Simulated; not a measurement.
`CC(=O)O[SiH2]Cl` + `C1C[SiH2]1` → `Cl[SiH2][SiH]1CC1` + `CC(=O)O`  (formal exchange of groups at the Si–O bond)

Isolated molecules relaxed with PBE0-D4/def2-TZVP; ΔE leaves out vibrations. CCSD(T)/CBS adds triple-zeta CCSD(T) − MP2 to the extrapolated MP2 energy (def2 sets, frozen cores). Functionals use def2-TZVPP. B3LYP here is the variant with VWN-RPA as its local correlation; programs differ in this. One conformer a species, not always the lowest.

| level | ΔE (kJ/mol) |
| --- | --- |
| PBE-D4 | 54.2 |
| PBE0-D4 | 61.2 |
| B2PLYP | 82.8 |
| B3LYP | 78.9 |
| SCS-MP2/def2-TZVPP | 88.2 |
| CCSD/def2-TZVPP | 83.4 |
| SCS-MP2/def2-QZVPP | 88.4 |
| MP2/CBS(def2) | 83.5 |

Question: What does CCSD(T)/CBS give? (Estimate.)

Answer: The calculation gave: +79.7 kJ/mol. The listed levels differ from it by -25.5, -18.5, 3.1, -0.8, 8.5, 3.7, 8.7, 3.8 kJ/mol.

Largest T1 diagnostic among the species: 0.015.

From PBE to PBE0 (25 % exact exchange), in def2-TZVPP and without D4, ΔE moves by +7.1 kJ/mol. In def2-TZVPP, CCSD(T) changes the Hartree–Fock value by −20.5 kJ/mol (the triples alone add −3.2 kJ/mol) and MP2 changes it by −16.6 kJ/mol.

CCSD(T)/CBS has its own doubt, a few kJ/mol and more with outer-core shells, so smaller differences from it don't rank the levels.

Wall-clock times of runs on species here (8 to 12 atoms): PBE-D4/def2-TZVPP single point (4 runs), 1.1 to 3.1 s each; PBE0-D4/def2-TZVP vibrational analysis (3 runs), 43 s to 3.6 min each. They ran on 2 to 4 threads of various Arm Neoverse and Intel Xeon processors (where recorded). Some hosts were shared, and the program was a development build.
